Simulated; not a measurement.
Polarisability of the protactinium ion Pa+, [Rn] 5f2 7s2, at imaginary frequency. Calculated with a radial shooting solver on a logarithmic mesh with Libxc functionals: non-relativistic Kohn-Sham, LB94 model potential, spin-polarised, spherical densities, point nucleus; open shells are filled with parallel spins first (spin-orbit coupling, left out, can overturn this in heavy ions); relativity is left out, which matters for an element this heavy. Response by self-consistent Sternheimer equations with the Hartree and adiabatic LDA kernel.

| w (hartree) | alpha1(iw) (bohr^3) |
|---|---|
| 0.00266 | 115.0 |
| 0.0143 | 113.9 |
| 0.0360 | 108.4 |
| 0.0697 | 93.83 |
| 0.118 | 70.84 |
| 0.186 | 47.37 |
| 0.280 | 30.00 |
| 0.413 | 19.12 |
| 0.605 | 12.43 |
| 0.892 | 8.006 |
| 1.35 | 4.863 |
| 2.12 | 2.681 |
| 3.59 | 1.287 |
| 6.94 | 0.4781 |
| 17.5 | 0.1092 |

Static values: alpha1 = 115.0 bohr^3 (17.04 angstrom^3; uncoupled 226.8). C6 = 1613, triple-dipole C9 = 130400 atomic units. One-pole (London) frequency 4 C6 / (3 alpha1^2) = 0.163 hartree, against 0.435 for minus the highest occupied eigenvalue.

Timing: the calculation behind this took 2.5 s on one thread (processor not recorded).
